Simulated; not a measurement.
Input (revPBE/def2-TZVPD):

Input:
```yaml
crystal:
  periodic: [false, false, false]
  atoms:
    - {symbol: O, position_ang: [0.84597041, -0.68243539, -0.03783429]}
    - {symbol: N, position_ang: [0.21645173, 0.40634314, -0.02885563]}
    - {symbol: O, position_ang: [-1.03536567, 0.32688515, 0.06308297]}
basis:
  gaussian:
    orbitals: def2-TZVPD
hamiltonian:
  xc: {name: revPBE}
total_charge: -1
output: {forces: true}
```

End of the output:

```
WARN dft: RAYON_NUM_THREADS=1 ignored (pool sized by the plan → 1); use --threads N
Functional definition: revPBE
integrals: 0.02 GiB planned
547 factors; their error is unknown
mean field: 0.26 GiB planned
mean field evaluation 1: about -5582.5176 eV, gradient 2.8e1 eV
mean field evaluation 2: about -5577.8602 eV, gradient 6.0e1 eV
mean field evaluation 4: about -5583.8714 eV, gradient 3.7e0 eV
mean field evaluation 8: about -5583.8891 eV, gradient 2.3e-2 eV
mean field evaluation 16: about -5583.8891 eV, gradient 3.8e-6 eV
mean field -5583.88908646 eV, -205.2041390314 hartree, gradient 3.8e-6 eV, S^2 0.000000; 0 other end points of the search recorded, 0 dependent functions left out
the calculation of the forces begins
reference -5583.88913008 eV, -205.2041406345 hartree; 12, 12 occupied and 105, 105 virtual orbitals, 547 factors
Total energy: -5583.88913008 eV, -205.2041406345 hartree
Atom 0 at     0.845970    -0.682435    -0.037834 Å, force     0.601226    -0.783628    -0.017032 eV/Å
Atom 1 at     0.216452     0.406343    -0.028856 Å, force     0.382036     0.717193    -0.050930 eV/Å
Atom 2 at    -1.035366     0.326885     0.063083 Å, force    -0.983262     0.066436     0.067962 eV/Å
Dipole moment:     0.040139     0.075353    -0.005351 e Å
```
